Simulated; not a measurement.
C7H8O, charge +2, triplet, at a GFN2-xTB geometry of the parent state (a state made from the parent by changing its charge; the spin is typed, not shown lowest); the program with SVWN5/STO-3G.

Here is a job for the program.
Input:
```yaml
crystal:
  periodic: [false, false, false]
  atoms:
    - {symbol: C, position_ang: [-2.82886691, 0.11365998, 0.41084630]}
    - {symbol: C, position_ang: [-1.36084943, 0.08196016, 0.24103019]}
    - {symbol: C, position_ang: [-0.47524385, 0.68309352, 1.12500116]}
    - {symbol: C, position_ang: [0.88163698, 0.63730515, 0.94181897]}
    - {symbol: C, position_ang: [1.41781904, -0.08979791, -0.25812852]}
    - {symbol: O, position_ang: [2.75994491, -0.14696017, -0.45819888]}
    - {symbol: C, position_ang: [0.54333867, -0.69511269, -1.14965421]}
    - {symbol: C, position_ang: [-0.81243319, -0.64286232, -0.95628549]}
    - {symbol: H, position_ang: [-3.22651680, -0.90388393, 0.47087693]}
    - {symbol: H, position_ang: [-3.11907885, 0.66090837, 1.30475859]}
    - {symbol: H, position_ang: [-3.30224152, 0.57673260, -0.46013301]}
    - {symbol: H, position_ang: [-0.87348754, 1.20425276, 1.98620988]}
    - {symbol: H, position_ang: [1.57899501, 1.10002326, 1.62097482]}
    - {symbol: H, position_ang: [3.21478773, 0.32271562, 0.25174725]}
    - {symbol: H, position_ang: [0.96156029, -1.20965675, -2.00196752]}
    - {symbol: H, position_ang: [-1.50598552, -1.10488583, -1.63464623]}
basis:
  gaussian:
    orbitals: STO-3G
hamiltonian:
  xc: {name: SVWN5}
total_charge: 2
magnetization: {spin_polarized: true, initial_magnetization: 2}
```

What the program printed (banner, timings and long lists left out):

```
Functional definition: SVWN5
677 factors; integrals over basis functions are off by at most 5.3e-5 eV
mean field evaluation 1: about -9213.9045 eV, gradient 1.3e1 eV
mean field evaluation 2: about -9204.3501 eV, gradient 3.2e1 eV
mean field evaluation 4: about -9214.8836 eV, gradient 5.0e0 eV
mean field evaluation 8: about -9215.0647 eV, gradient 3.4e-1 eV
mean field evaluation 16: about -9214.8111 eV, gradient 3.0e-3 eV
mean field evaluation 32: about -9210.1172 eV, gradient 1.7e1 eV
mean field evaluation 64: about -9213.8584 eV, gradient 1.4e-4 eV
mean field evaluation 96: about -9214.7712 eV, gradient 1.5e0 eV
mean field -9214.81107725 eV, -338.6380610657 hartree, gradient 1.2e-5 eV, S^2 2.002647; 12 other end points of the search recorded, 0 dependent functions left out
reference -9214.81110639 eV, -338.6380621365 hartree; 29, 27 occupied and 19, 21 virtual orbitals, 677 factors
Total energy: -9214.81110639 eV, -338.6380621365 hartree
```
